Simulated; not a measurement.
`C#C[SiH](F)Cl` + `C[S][GeH3]` → `F[SiH](Cl)[S][GeH3]` + `C#CC`  (formal exchange of groups at the Si–C bond)

Isolated molecules relaxed with PBE0-D4/def2-TZVP; ΔE leaves out vibrations. CBS: MP2 limit from def2 TZ/QZ plus the TZ coupled-cluster correction, frozen cores. This one scheme is used for every species. DFT in def2-TZVPP. For Ge outer-core shells are correlated without core-valence functions, which leaves a few kJ/mol of doubt a bond. Scalar relativity is left out up to krypton. One conformer a species, not always the lowest.

CCSD(T)/CBS gives -68.1 kJ/mol.

Question: Another level gave -76.4 kJ/mol. Which?
A. MP2/def2-TZVPP
B. SCS-MP2/def2-TZVPP
C. LC-ωPBE/def2-TZVPP
D. LDA (SPW92)/def2-TZVPP

Answer: C. LC-ωPBE -76.4, MP2/def2-TZVPP -69.3, LDA (SPW92) -84.4, SCS-MP2/def2-TZVPP -63.5 kJ/mol.

Question: What do rigid-rotor, harmonic-oscillator terms from PBE0-D4/def2-TZVP frequencies (298.15 K, 1 bar) make of the CCSD(T)/CBS value? (Estimate.)

Answer: Computed: ΔZPE = +1.1 kJ/mol, ΔH = -66.6 kJ/mol, ΔS = -17 J/(mol·K), ΔG = -61.4 kJ/mol. Modes under 50 cm⁻¹ make the entropy rough.

Largest T1 diagnostic among the species: 0.012.

From BLYP to BHLYP (50 % exact exchange), in def2-TZVPP and without D4, ΔE moves by −6.5 kJ/mol. Leaving LDA and LC-ωPBE aside and taking each functional with its dispersion term where it has one, the values, not all of them listed here, spread over 12.9 kJ/mol, from PBE0-D4 to B2PLYP. LDA lies −11.9 kJ/mol from PBE without D4.

CCSD(T)/CBS has its own doubt, a few kJ/mol and more with outer-core shells, so smaller differences from it don't rank the levels.

Wall times of runs on species here (7 to 9 atoms): PBE0-D4/def2-TZVPP single point (4 runs), 0.75 to 4.8 s each on 2 to 4 threads; LC-wPBE/def2-TZVPP single point (2 runs), 0.75 to 3.6 s each on 4 threads; CCSD(T)/def2-TZVPP single point (4 runs), 7 s to 4.6 min each on 2 to 4 threads; PBE0-D4/def2-TZVP vibrational analysis (4 runs), 21 s to 3 min each on 2 to 4 threads. The processor was Arm Neoverse V1 (where recorded). Some hosts were shared with other jobs. The program was a development build.
